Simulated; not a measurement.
Reactions of `[OH][GeH2][SiH](O)O`.

Isolated molecules relaxed with PBE0-D4/def2-TZVP; ΔE leaves out vibrations. CBS: MP2 limit from def2 TZ/QZ plus the TZ coupled-cluster correction, frozen cores. This one scheme is used for every species. Functionals use def2-TZVPP. For Br, Ge outer-core shells are correlated without core-valence functions, which leaves a few kJ/mol of doubt a bond. Scalar relativity is left out up to krypton. Each species was taken in one conformer, which may not be the lowest.

```csv
reaction,ωB97M-V (kJ/mol),PBE0-D4 (kJ/mol),CCSD(T)/CBS(def2) (kJ/mol)
`[OH][GeH2][SiH](O)O` + `BN[SiH2]Cl` → `O[SiH](O)N[SiH2]Cl` + `[BH2][GeH2][OH]`,75,80,69
`[OH][GeH2][SiH](O)O` → `[OH][GeH3]` + `O[Si]O`,129,151,140
`[OH][GeH2][SiH](O)O` + `C=C[SiH](C)O` → `C[SiH](O)[GeH2][OH]` + `C=C[SiH](O)O`,2,0,0
`[OH][GeH2][SiH](O)O` + `CO[Si](C)(O)Br` → `CO[SiH](O)[GeH2][OH]` + `C[Si](O)(O)Br`,-1,-1,0
`[OH][GeH2][SiH](O)O` + `O[SiH](O)F` → `O[SiH](O)O[SiH](O)F` + `[OH][GeH3]`,-131,-118,-131
`[OH][GeH2][SiH](O)O` + `O[SiH2]F` → `O[SiH](O)O[SiH2]F` + `[OH][GeH3]`,-127,-114,-128
`[OH][GeH2][SiH](O)O` + `C=NC=N` → `O[SiH](O)[GeH3]` + `C=NC(=N)O`,33,25,40
`[OH][GeH2][SiH](O)O` + `O[SiH2]CC[SiH3]` → `O[SiH2]C[SiH](O)O` + `[OH][GeH2][CH2][SiH3]`,-77,-69,-80
`[OH][GeH2][SiH](O)O` + H₂ → `O[SiH2][GeH2][OH]` + H₂O,102,93,97
`[OH][GeH2][SiH](O)O` → `[OH][GeH2][OH]` + `O[SiH]`,259,279,265
```

Largest T1 diagnostic: 0.016, for `O[SiH]`.

Wall times of runs on species here: PBE0-D4/def2-TZVP vibrational analysis (19 runs), 0.15 s to 5.1 min each. They ran on 2 to 4 threads of various AMD EPYC, Arm Neoverse and Intel Xeon processors (where recorded), plus one NVIDIA H100 GPU for 2 of the runs. Some shared hosts and GPUs; development build.
